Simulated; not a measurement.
Computed with an electronic-structure code on PBE0-D4/def2-TZVP structures; ΔE is electronic, products minus reactants. CCSD(T)/CBS adds triple-zeta CCSD(T) − MP2 to the extrapolated MP2 energy (def2 sets, frozen cores). This one scheme is used for every species. Functionals use def2-TZVPP. Each species was taken in one conformer, which may not be the lowest.

Consider the hydrogenolysis of a C–N bond: `C=NC(F)O[SiH3]` + H₂ → `FCO[SiH3]` + `C=N`.

`C=NC(F)O[SiH3]`:

```xyz
12

C    -1.184   -1.232    1.141
N    -0.863   -0.455    0.204
C     0.177   -0.828   -0.704
F     0.912   -1.905   -0.265
O     1.035    0.218   -0.887
Si    0.746    1.766   -0.341
H    -1.968   -0.920    1.829
H    -0.711   -2.203    1.304
H    -0.274   -1.133   -1.657
H     1.945    2.504   -0.803
H     0.656    1.843    1.137
H    -0.471    2.346   -0.958
```

H₂:

```xyz
2

H    -0.192   -0.263    0.182
H     0.192    0.263   -0.182
```

`FCO[SiH3]`:

```xyz
9

F    -0.545    1.438   -1.240
C     0.454    1.240   -0.311
O     0.760   -0.091   -0.209
Si   -0.305   -1.249    0.321
H     1.339    1.778   -0.657
H     0.083    1.649    0.638
H    -1.086   -0.703    1.464
H     0.532   -2.392    0.751
H    -1.232   -1.671   -0.756
```

`C=N`:

```xyz
5

C    -0.176   -0.211   -0.277
N     0.007    0.134    0.922
H     0.363    0.201   -1.138
H    -0.923   -0.977   -0.496
H     0.728    0.853    0.988
```

| level | ΔE (eV) |
| --- | --- |
| PBE-D4 | -0.27 |
| PBE0-D4 | -0.31 |
| ωB97M-V | -0.32 |
| PBE | -0.36 |
| PBE0 | -0.38 |
| MP2/def2-TZVPP | -0.30 |
| SCS-MP2/def2-TZVPP | -0.37 |
| MP2/CBS(def2) | -0.30 |

**Question.** What does CCSD(T)/CBS give? (An estimate is asked.)

**Answer.** The program gave: -0.35 eV. The listed levels differ from it by 0.08, 0.04, 0.03, -0.01, -0.03, 0.05, -0.02, 0.05 eV.

Largest T1 diagnostic among the species: 0.013.

In def2-TZVPP, CCSD(T) changes the Hartree–Fock value by +0.23 eV (the triples alone add +0.06 eV) and MP2 changes it by +0.28 eV. The D4 term adds +0.13 eV with B3LYP and +0.07 eV with PBE0; it sums over pairs of atoms, weighted by their polarisabilities, and B3LYP, whose exchange is more repulsive, gets the larger term.

B3LYP here is the variant with VWN-RPA as its local correlation; programs differ in this.

CCSD(T)/CBS has its own doubt, a few kJ/mol and more with outer-core shells, so smaller differences from it don't rank the levels.

Wall-clock times of runs on species here (2 to 12 atoms): PBE0-D4/def2-TZVPP single point (4 runs), 0.05 to 3.7 s each on 2 to 4 threads; PBE-D4/def2-TZVPP single point (4 runs), 0.1 to 3.1 s each on 2 to 4 threads; B97M-V/def2-TZVPP single point (3 runs), 0.15 to 11 s each on 2 threads; PBE0-D4/def2-TZVP vibrational analysis (3 runs), 0.15 s to 2 min each on 2 threads; PBE0-D4/def2-TZVP relaxation (4 runs), 0.15 to 67 s each on 2 to 4 threads; CCSD(T)/def2-TZVPP single point (4 runs), 0.1 s to 5.7 min each on 2 to 4 threads. The processor was Arm Neoverse V1 (where recorded). Some hosts were shared, so the times are rough. The program was a development build.
